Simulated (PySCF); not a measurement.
**Steps of a relaxation of [Lu(COT)2]−**

[Lu(COT)2]− (singlet in the valence; each metal's 4f electrons, 14 of them, lie in its core potential, out of spins and levels). PySCF 2.14.0, RKS B3LYP, Lu lcecp-1-SVP with ECP60, C def2-SVP, H def2-SVP; non-relativistic Hamiltonian with scalar-relativistic core potentials where named; density fitting; no spin-orbit coupling. Origin of the start: template. Columns: position (Å) and force (eV/Å). Energies are counted from the last step; some of the 9 steps are shown. Forces carry noise of the integration grid, about 0.01 to 0.03 eV/Å.

Run from Python with OMP_NUM_THREADS=8. Where DIIS fails, smearing, a level shift and second-order steps follow.
It took 6 min on 8 threads of Arm Neoverse V1, on a shared host, from the converged density of the start.

```xyz
33
step 0  E = 1.238 eV
Lu    0.0000    0.0000    0.0000     0.00    0.00    0.00
C     1.7870    0.4788    1.6889     0.07    0.02    0.81
C     0.9250    1.6021    1.6889     0.03    0.06    0.81
C    -0.4788    1.7870    1.6889    -0.02    0.07    0.81
C    -1.6021    0.9250    1.6889    -0.06    0.03    0.81
C    -1.7870   -0.4788    1.6889    -0.07   -0.02    0.81
C    -0.9250   -1.6021    1.6889    -0.03   -0.06    0.81
C     0.4788   -1.7870    1.6889     0.02   -0.07    0.81
C     1.6021   -0.9250    1.6889     0.06   -0.03    0.81
H     2.8398    0.7609    1.7389     0.10    0.02   -0.29
H     1.4700    2.5461    1.7389     0.05    0.09   -0.30
H    -0.7609    2.8398    1.7389    -0.02    0.10   -0.29
H    -2.5461    1.4700    1.7389    -0.09    0.05   -0.30
H    -2.8398   -0.7609    1.7389    -0.10   -0.02   -0.29
H    -1.4700   -2.5461    1.7389    -0.05   -0.09   -0.30
H     0.7609   -2.8398    1.7389     0.02   -0.10   -0.29
H     2.5461   -1.4700    1.7389     0.09   -0.05   -0.30
C     1.7870   -0.4788   -1.6889     0.07   -0.02   -0.81
C     0.9250   -1.6021   -1.6889     0.03   -0.06   -0.81
C    -0.4788   -1.7870   -1.6889    -0.02   -0.07   -0.81
C    -1.6021   -0.9250   -1.6889    -0.06   -0.03   -0.81
C    -1.7870    0.4788   -1.6889    -0.07    0.02   -0.81
C    -0.9250    1.6021   -1.6889    -0.03    0.06   -0.81
C     0.4788    1.7870   -1.6889     0.02    0.07   -0.81
C     1.6021    0.9250   -1.6889     0.06    0.03   -0.81
H     2.8398   -0.7609   -1.7389     0.10   -0.02    0.29
H     1.4700   -2.5461   -1.7389     0.05   -0.09    0.30
H    -0.7609   -2.8398   -1.7389    -0.02   -0.10    0.29
H    -2.5461   -1.4700   -1.7389    -0.09   -0.05    0.30
H    -2.8398    0.7609   -1.7389    -0.10    0.02    0.29
H    -1.4700    2.5461   -1.7389    -0.05    0.09    0.30
H     0.7609    2.8398   -1.7389     0.02    0.10    0.29
H     2.5461    1.4700   -1.7389     0.09    0.05    0.30
```

```xyz
33
step 3  E = 0.092 eV
Lu    0.0000    0.0000    0.0000     0.00    0.00    0.00
C     1.7907    0.4807    1.8383     0.06    0.01    0.07
C     0.9263    1.6061    1.8383     0.03    0.05    0.07
C    -0.4807    1.7907    1.8383    -0.01    0.06    0.07
C    -1.6061    0.9263    1.8383    -0.05    0.03    0.07
C    -1.7907   -0.4807    1.8383    -0.06   -0.01    0.07
C    -0.9263   -1.6061    1.8383    -0.03   -0.05    0.07
C     0.4807   -1.7907    1.8383     0.01   -0.06    0.07
C     1.6061   -0.9263    1.8383     0.05   -0.03    0.07
H     2.8414    0.7625    1.6926    -0.09   -0.02    0.06
H     1.4700    2.5483    1.6926    -0.05   -0.08    0.06
H    -0.7625    2.8414    1.6926     0.02   -0.09    0.06
H    -2.5483    1.4700    1.6926     0.08   -0.05    0.06
H    -2.8414   -0.7625    1.6926     0.09    0.02    0.06
H    -1.4700   -2.5483    1.6926     0.05    0.08    0.06
H     0.7625   -2.8414    1.6926    -0.02    0.09    0.06
H     2.5483   -1.4700    1.6926    -0.08    0.05    0.06
C     1.7907   -0.4807   -1.8383     0.06   -0.01   -0.07
C     0.9263   -1.6061   -1.8383     0.03   -0.05   -0.07
C    -0.4807   -1.7907   -1.8383    -0.01   -0.06   -0.07
C    -1.6061   -0.9263   -1.8383    -0.05   -0.03   -0.07
C    -1.7907    0.4807   -1.8383    -0.06    0.01   -0.07
C    -0.9263    1.6061   -1.8383    -0.03    0.05   -0.07
C     0.4807    1.7907   -1.8383     0.01    0.06   -0.07
C     1.6061    0.9263   -1.8383     0.05    0.03   -0.07
H     2.8414   -0.7625   -1.6926    -0.09    0.02   -0.06
H     1.4700   -2.5483   -1.6926    -0.05    0.08   -0.06
H    -0.7625   -2.8414   -1.6926     0.02    0.09   -0.06
H    -2.5483   -1.4700   -1.6926     0.08    0.05   -0.06
H    -2.8414    0.7625   -1.6926     0.09   -0.02   -0.06
H    -1.4700    2.5483   -1.6926     0.05   -0.08   -0.06
H     0.7625    2.8414   -1.6926    -0.02   -0.09   -0.06
H     2.5483    1.4700   -1.6926    -0.08   -0.05   -0.06
```

```xyz
33
step 5  E = 0.028 eV
Lu    0.0000    0.0000    0.0000     0.00    0.00    0.00
C     1.7879    0.4802    1.8880    -0.08   -0.02   -0.01
C     0.9247    1.6037    1.8880    -0.04   -0.07   -0.01
C    -0.4802    1.7879    1.8880     0.02   -0.08   -0.01
C    -1.6037    0.9247    1.8880     0.07   -0.04   -0.01
C    -1.7879   -0.4802    1.8880     0.08    0.02   -0.01
C    -0.9247   -1.6037    1.8880     0.04    0.07   -0.01
C     0.4802   -1.7879    1.8880    -0.02    0.08   -0.01
C     1.6037   -0.9247    1.8880    -0.07    0.04   -0.01
H     2.8331    0.7608    1.7427     0.10    0.03    0.05
H     1.4653    2.5413    1.7427     0.05    0.09    0.05
H    -0.7608    2.8331    1.7427    -0.03    0.10    0.05
H    -2.5413    1.4653    1.7427    -0.09    0.05    0.05
H    -2.8331   -0.7608    1.7427    -0.10   -0.03    0.05
H    -1.4653   -2.5413    1.7427    -0.05   -0.09    0.05
H     0.7608   -2.8331    1.7427     0.03   -0.10    0.05
H     2.5413   -1.4653    1.7427     0.09   -0.05    0.05
C     1.7879   -0.4802   -1.8880    -0.08    0.02    0.01
C     0.9247   -1.6037   -1.8880    -0.04    0.07    0.01
C    -0.4802   -1.7879   -1.8880     0.02    0.08    0.01
C    -1.6037   -0.9247   -1.8880     0.07    0.04    0.01
C    -1.7879    0.4802   -1.8880     0.08   -0.02    0.01
C    -0.9247    1.6037   -1.8880     0.04   -0.07    0.01
C     0.4802    1.7879   -1.8880    -0.02   -0.08    0.01
C     1.6037    0.9247   -1.8880    -0.07   -0.04    0.01
H     2.8331   -0.7608   -1.7427     0.10   -0.03   -0.05
H     1.4653   -2.5413   -1.7427     0.05   -0.09   -0.05
H    -0.7608   -2.8331   -1.7427    -0.03   -0.10   -0.05
H    -2.5413   -1.4653   -1.7427    -0.09   -0.05   -0.05
H    -2.8331    0.7608   -1.7427    -0.10    0.03   -0.05
H    -1.4653    2.5413   -1.7427    -0.05    0.09   -0.05
H     0.7608    2.8331   -1.7427     0.03    0.10   -0.05
H     2.5413    1.4653   -1.7427     0.09    0.05   -0.05
```

Q: Where does the relaxation end?

A: It converges at step 8 in D8:
```xyz
33
step 8  E = 0
Lu    0.0000    0.0000    0.0000
C     1.7874    0.4805    1.9169
C     0.9241    1.6036    1.9169
C    -0.4805    1.7874    1.9169
C    -1.6036    0.9241    1.9169
C    -1.7874   -0.4805    1.9169
C    -0.9241   -1.6036    1.9169
C     0.4805   -1.7874    1.9169
C     1.6036   -0.9241    1.9169
H     2.8396    0.7633    1.8102
H     1.4682    2.5476    1.8102
H    -0.7633    2.8396    1.8102
H    -2.5476    1.4682    1.8102
H    -2.8396   -0.7633    1.8102
H    -1.4682   -2.5476    1.8102
H     0.7633   -2.8396    1.8102
H     2.5476   -1.4682    1.8102
C     1.7874   -0.4805   -1.9169
C     0.9241   -1.6036   -1.9169
C    -0.4805   -1.7874   -1.9169
C    -1.6036   -0.9241   -1.9169
C    -1.7874    0.4805   -1.9169
C    -0.9241    1.6036   -1.9169
C     0.4805    1.7874   -1.9169
C     1.6036    0.9241   -1.9169
H     2.8396   -0.7633   -1.8102
H     1.4682   -2.5476   -1.8102
H    -0.7633   -2.8396   -1.8102
H    -2.5476   -1.4682   -1.8102
H    -2.8396    0.7633   -1.8102
H    -1.4682    2.5476   -1.8102
H     0.7633    2.8396   -1.8102
H     2.5476    1.4682   -1.8102
```

Q: How did the contacts change?

A: 
```json
{"contact": "Lu1–C2 (COT)", "start (Å)": "2.505", "end (Å)": "2.665"}
{"contact": "Lu1–C18 (COT)", "start (Å)": "2.505", "end (Å)": "2.665"}
```


An lcecp potential fixes the number of 4f electrons, so in runs with it no electron can move into or out of that shell.
